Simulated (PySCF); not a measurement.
CH2F2O2Si. Atoms are numbered in the order given.

```xyz
8

O      1.4999     1.1096     0.5185
C      1.0961     0.1559    -0.0964
O      1.8875    -0.6471    -0.8343
Si    -0.7469    -0.3706    -0.1223
F     -1.5864     0.8846    -0.6863
F     -1.1875    -0.6147     1.4089
H      2.8010    -0.3071    -0.7650
H     -1.0546    -1.5693    -0.9216
```
Charge 0, spin multiplicity 1.

Coordinates come from a B3LYP-D3(BJ)/def2-SVP optimisation. The structure was generated by enumeration, and PubChem lists no compound with its InChIKey, so it may never have been made. The values are those of a single conformer.

Computed with PBE/def2-TZVP run with PySCF.

Atomic charges (e):

```csv
atom,Löwdin,IAO,meta-Löwdin
O1,0.15,-0.39,-0.39
C2,-0.62,0.22,0.25
O3,0.12,-0.45,(withheld)
Si4,0.12,1.40,1.24
F5,0.04,-0.50,(withheld)
F6,0.04,-0.50,(withheld)
H7,0.19,0.36,(withheld)
H8,-0.03,-0.14,-0.10
```

Task: Complete the blanks. (An estimate is asked for; the answer gives what the named calculation found.)

Result: 
- O3, meta-Löwdin: -0.43
- F5, meta-Löwdin: -0.46
- F6, meta-Löwdin: -0.46
- H7, meta-Löwdin: 0.35

Computed Mayer and Wiberg (Löwdin basis) orders of the bonds:
```csv
bond,Mayer,Wiberg
O1–C2,2.03,2.73
C2–O3,1.20,1.85
C2–Si4,0.89,0.97
Si4–F5,1.18,1.76
Si4–F6,1.18,1.76
O3–H7,0.85,0.96
Si4–H8,0.91,0.92
```
